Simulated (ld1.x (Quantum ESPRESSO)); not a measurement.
Pseudopotential generation for Au (Z = 79): TM, PBE, non-relativistic.

- Element: Au (Z = 79)
- Generator: ld1.x (Quantum ESPRESSO) 7.5
- Type: norm-conserving Troullier–Martins (Kleinman–Bylander form)
- Functional: PBE
- Relativity: non-relativistic
- Frozen core: [Kr] 4d10 4f14
- Valence charge: 19
- Reference configuration: 5s2 5p6 5d9 6s0 6p0 (charge +2)
- Partial waves: 5p (bound): rc 1.60 bohr; 5d (bound): rc 2.10 bohr; 5s (bound): rc 1.75 bohr
- Local potential: the s channel
- Core correction: Bessel-smoothed model core, default radius (core density twice the valence density)

Problem. Does the generator finish with these settings?

Solution. Yes, a potential is produced.

Problem. Estimate the cutoffs (Ry, on a coarse ladder) from which the occupation-weighted sum of valence levels, in a spherical-Bessel basis at the reference potential, stays within 10 and 1 mRy of its value at 400 Ry.

Solution. 55 Ry and 90 Ry.

Problem. Does the potential have ghost states?

Solution. Ghost state, extra bound levels that the all-electron valence spectrum of the same l lacks: d at -22.3 eV. A true bound ghost makes a file unfit for plane-wave use. The logarithmic derivative shows an extra or strongly shifted pseudo pole above the reference energy (d near -0.77 Ry).

Its largest configuration-test error is +2900 meV (5s2 5p6 5d10 6s1 6p0), which is poor. 4 of 7 tests not solved or not reliable. Not counted: 5s2 5p5 5d10 6s1 6p0 (solver errors, printed error -3174 eV); 5s1 5p6 5d10 6s1 6p0 (solver errors, printed error -3161 eV); 5s2 5p6 5d8 6s0 6p0 (solver errors, printed error -2215 eV); 1 more.

The calculation behind this took 1.3 s on one thread (processor not recorded).
